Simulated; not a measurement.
Reactions of C2H6AlClO, SMILES `C[O][AlH][CH2]Cl`.

Isolated molecules relaxed with PBE0-D4/def2-TZVP; ΔE leaves out vibrations. CBS: MP2 limit from def2 TZ/QZ plus the TZ coupled-cluster correction, frozen cores. This one scheme is used for every species, atoms too. DFT in def2-TZVPP. Open shells (•) are unrestricted, without spin–orbit coupling. Spin–orbit coupling would lower the free atoms: a little for Al, C, Cl, O. Bonds to Se are less sure, by a few kJ/mol each and by 10 to 20 or more in all where they break to atoms, as the def2 sets lack core-valence functions. Scalar relativity is left out up to krypton. Each species was taken in one conformer, which may not be the lowest. Close contacts that the SMILES don't draw, and that count in the energies: Cl···Al 2.55 Å in `C[O][AlH][CH2]Cl`; Al···Cl 2.46 Å in `Cl[CH2][AlH][Cl]`; Cl···Al 2.46 Å in `C[SiH2][AlH][CH2]Cl`; Cl···Al 2.48 Å in `[SiH3][CH2][AlH][CH2]Cl`.

```
                                                                           reaction  CCSD/CBS(def2) (kcal/mol)  B2PLYP (kcal/mol)  CCSD(T)/CBS(def2) (kcal/mol)
                                 `C[O][AlH][CH2]Cl` + H₂S → `C[O][AlH][SH]` + `CCl`                      -28.3              -28.3                         -27.8
                              `C[O][AlH][CH2]Cl` + HCl → `Cl[CH2][AlH][Cl]` + CH₃OH                       -8.7               -7.8                          -8.6
                     `C[O][AlH][CH2]Cl` + `C[SiH3]` → `C[SiH2][AlH][CH2]Cl` + CH₃OH                       31.5               33.3                          30.7
                            `C[O][AlH][CH2]Cl` + H₂Se → `Cl[CH2][AlH][SeH]` + CH₃OH                        3.2                5.2                           3.2
                                 `C[O][AlH][CH2]Cl` + H–F → `C[O][AlH][CH2]F` + HCl                       12.5               10.5                          13.5
                                               `C[O][AlH][CH2]Cl` → `[AlH2][O]CCCl`                        5.1                5.6                           5.5
                                 `C[O][AlH][CH2]Cl` + `BC` → `BCCCl` + `C[O][AlH2]`                        9.2                9.8                           9.7
`C[O][AlH][CH2]Cl` + `[AlH2][CH2][SiH3]` → `[SiH3][CH2][AlH][CH2]Cl` + `C[O][AlH2]`                       -2.1               -2.2                          -2.3
                               `C[O][AlH][CH2]Cl` + H₂Se → `C[O][AlH][SeH]` + `CCl`                      -30.4              -29.9                         -29.9
                                  `C[O][AlH][CH2]Cl` → Al• + 2 C• + Cl• + 6 H• + O•                      916.2              917.1                         929.8
```

Largest T1 diagnostic: 0.018, for Al•.

Wall times of runs on species here (2 to 13 atoms): PBE0-D4/def2-TZVPP single point (20 runs), 0.15 to 4.6 s each; PBE0-D4/def2-TZVP relaxation (20 runs), 0.6 s to 2.4 min each; CCSD(T)/def2-TZVPP single point (20 runs), 0.25 s to 4.3 min each; PBE0-D4/def2-TZVP vibrational analysis (15 runs), 1.2 s to 3.6 min each. They ran on 2 to 4 threads of various AMD EPYC, Arm Neoverse and Intel Xeon processors (where recorded). Some hosts were shared, and the program was a development build.
